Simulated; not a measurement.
Reactions of `O[SiH2]C(F)Cl`.

Computed with an electronic-structure code on PBE0-D4/def2-TZVP structures; ΔE is electronic, products minus reactants. CBS: MP2 limit from def2 TZ/QZ plus the TZ coupled-cluster correction, frozen cores. This one scheme is used for every species. DFT in def2-TZVPP. def2 core potentials past Kr. For Ga, Te outer-core shells are correlated without core-valence functions, which leaves a few kJ/mol of doubt a bond. Scalar relativity is left out up to krypton. One conformer a species, not always the lowest.

| reaction | ωB97M-V (kJ/mol) | B2PLYP (kJ/mol) | PBE-D4 (kJ/mol) |
| --- | --- | --- | --- |
| `O[SiH2]C(F)Cl` + H₂ → `FCCl` + `O[SiH3]` | -27 | -37 | -23 |
| `O[SiH2]C(F)Cl` + NH₃ → `NC(F)[SiH2]O` + HCl | -15 | -15 | -13 |
| `O[SiH2]C(F)Cl` + H₂Te → `FC(Cl)[TeH]` + `O[SiH3]` | 49 | 43 | 42 |
| `O[SiH2]C(F)Cl` + `FBS` → `O[SiH2]SBF` + `FCCl` | -75 | -77 | -76 |
| `O[SiH2]C(F)Cl` + `[SiH3][GaH2]` → `O[SiH2][GaH][SiH3]` + `FCCl` | -15 | -21 | -30 |
| `O[SiH2]C(F)Cl` + `C[Si](O)(F)F` → `O[SiH2]C[Si](O)(F)F` + `FCCl` | -29 | -26 | -27 |
| `O[SiH2]C(F)Cl` + H₂O → `O[SiH2]O` + `FCCl` | -123 | -131 | -112 |
| `O[SiH2]C(F)Cl` + `C[SiH](O)F` → `C[SiH](F)O[SiH2]O` + `FCCl` | -142 | -147 | -128 |
| `O[SiH2]C(F)Cl` + `[NH2][AlH2]` → `O[SiH2][NH][AlH2]` + `FCCl` | -82 | -85 | -74 |

Give the CCSD(T)/CBS values in the same order. (Estimate.)

The calculation gave: -29, -12, 41, -77, -22, -29, -121, -144, -84 kJ/mol.

Largest T1 diagnostic: 0.014, for `FBS`.

Wall times of runs on species here (2 to 13 atoms): PBE-D4/def2-TZVPP single point (21 runs), 0.1 to 5.5 s each on 2 to 4 threads, plus one NVIDIA H100 GPU for 2 of the runs; PBE0-D4/def2-TZVP vibrational analysis (15 runs), 0.15 s to 2.3 min each on 2 to 4 threads. They ran on various AMD EPYC, Arm Neoverse and Intel Xeon processors (where recorded). Some hosts and some GPUs were shared, and the program was a development build.
